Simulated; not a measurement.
All-electron atom: Es I in [Xe] 4f14 5d10 5f13 6p6 7s2 (not the ground configuration). Method: scalar-relativistic Kohn-Sham, PBE, spin-polarised, spherical densities, finite nucleus; open shells are filled with parallel spins first (spin-orbit coupling, left out, can overturn this in heavy ions); Fermi nuclear charge, rms radius 5.85 fm (estimated from 0.836 A^(1/3) + 0.57 fm); computed with a radial shooting solver on a logarithmic mesh with Libxc functionals.

Local quantities along the radius. ELF = 1/(1 + alpha^2) is the electron localisation function; alpha = (tau - tau_W)/tau_unif compares the Pauli kinetic energy density with that of the uniform gas (summed over spins); r v_xc is r times the local exchange-correlation potential of spin up (hartree bohr); 4 pi r^2 rho is in e/bohr. tau is taken from the large components.

r (bohr),ELF,alpha,r v_xc,4 pi r^2 rho
0.0009642,1.000,0.01950,-0.1805,31.37
0.001338,0.999,0.02393,-0.2100,45.92
0.001843,0.999,0.03079,-0.2472,64.65
0.002538,0.998,0.04239,-0.2925,87.48
0.003496,0.996,0.06371,-0.3441,112.2
0.004814,0.989,0.1071,-0.3982,134.0
0.006683,0.958,0.2099,-0.4496,146.1
0.009203,0.826,0.4597,-0.4883,143.2
0.01267,0.503,0.9938,-0.5140,131.1
0.01745,0.336,1.407,-0.5463,129.7
0.02404,0.511,0.9781,-0.6676,157.2
0.0331,0.732,0.6045,-0.8212,193.8
0.04595,0.659,0.7199,-0.8951,189.3
0.06328,0.364,1.322,-0.8944,158.8
0.08714,0.525,0.9506,-1.075,177.9
0.12,0.694,0.6647,-1.246,188.2
0.1653,0.359,1.335,-1.164,132.2
0.2294,0.552,0.9013,-1.384,138.1
0.3159,0.690,0.6703,-1.507,123.8
0.4351,0.300,1.526,-1.230,59.53
0.5992,0.586,0.8397,-1.401,50.56
0.8251,0.569,0.8696,-1.420,37.28
1.145,0.373,1.297,-1.266,18.99
1.577,0.412,1.195,-1.174,9.901
2.172,0.269,1.648,-0.9552,3.852
2.992,0.146,2.418,-0.7602,1.340
4.12,0.436,1.137,-0.7061,0.6017
5.719,0.802,0.4967,-0.5302,0.1869
7.876,0.778,0.5346,-0.3895,0.02731
10.85,0.279,1.609,-0.1827,0.001364

On this mesh the ELF has minima near r = 0.017, 0.063, 0.20, 0.44, 1.1, 3.0 bohr, which separate the shells, and maxima near 0.039 (0.74), 0.12 (0.69), 0.27 (0.70), 0.70 (0.65), 1.6 (0.41), 6.7 (0.83).

Run time: the calculation behind this took 0.37 s (wall time) on one thread (processor not recorded).
